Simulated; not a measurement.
Reactions of BrH4InOSi, SMILES `[SiH3][O][InH][Br]`.

Computed with an electronic-structure code on PBE0-D4/def2-TZVP structures; ΔE is electronic, products minus reactants. CCSD(T)/CBS is the MP2 limit (def2-TZVPP, def2-QZVPP) plus CCSD(T) − MP2 in def2-TZVPP, frozen cores. This one scheme is used for every species. DFT in def2-TZVPP. Elements past krypton have def2 core potentials. For Br, Ga, In, Y outer-core shells are correlated without core-valence functions, which leaves a few kJ/mol of doubt a bond. Scalar relativity is left out up to krypton. Each species was taken in one conformer, which may not be the lowest.

| reaction | r2SCAN-D4 (eV) | ωB97X-V (eV) | ωB97M-V (eV) | CCSD(T)/CBS(def2) (eV) |
| --- | --- | --- | --- | --- |
| `[SiH3][O][InH][Br]` + `C[O][Ga]([OH])[Br]` → `C[O][Ga]([Br])[O][SiH3]` + `[OH][InH][Br]` | 0.10 | 0.10 | 0.11 | 0.11 |
| `[SiH3][O][InH][Br]` + `COCN` → `NCOC[SiH3]` + `[OH][InH][Br]` | 1.32 | 1.32 | 1.31 | 1.35 |
| `[SiH3][O][InH][Br]` + `CB(N)O` → `CB(N)O[SiH3]` + `[OH][InH][Br]` | 0.17 | 0.18 | 0.18 | 0.19 |
| `[SiH3][O][InH][Br]` + `O[SiH2]N[SiH3]` → `[SiH3]N[SiH2]O[SiH3]` + `[OH][InH][Br]` | 0.02 | 0.02 | 0.02 | 0.03 |
| `[SiH3][O][InH][Br]` + `O[SiH2]S` → `[SiH3]O[SiH2]S` + `[OH][InH][Br]` | 0.05 | 0.05 | 0.05 | 0.06 |
| `[SiH3][O][InH][Br]` + `FC([SiH3])O[SiH3]` → `[SiH3][O][InH][O][SiH3]` + `FC([SiH3])Br` | 0.86 | 0.89 | 0.88 | 0.77 |
| `[SiH3][O][InH][Br]` + `CO[SiH](N)Br` → `[NH2][InH][Br]` + `CO[SiH](Br)O[SiH3]` | -0.29 | -0.29 | -0.30 | -0.30 |
| `[SiH3][O][InH][Br]` + `C[N](C)[Y]([OH])[OH]` → `C[N](C)[Y]([OH])[O][SiH3]` + `[OH][InH][Br]` | -0.09 | -0.06 | -0.05 | -0.06 |

Largest T1 diagnostic: 0.015, for `[SiH3][O][InH][O][SiH3]`.

Wall-clock times of runs on species here (5 to 17 atoms): PBE0-D4/def2-TZVPP single point (20 runs), 1.8 to 11 s each on 2 to 4 threads, plus one NVIDIA H100 GPU for 5 of the runs; PBE0-D4/def2-TZVP vibrational analysis (10 runs), 66 s to 9.2 min each on 2 to 4 threads, plus one NVIDIA H100 GPU for 3 of the runs. They ran on various AMD EPYC, Arm Neoverse and Intel Xeon processors (where recorded). Some hosts and some GPUs were shared, so the times are rough. The program was a development build.
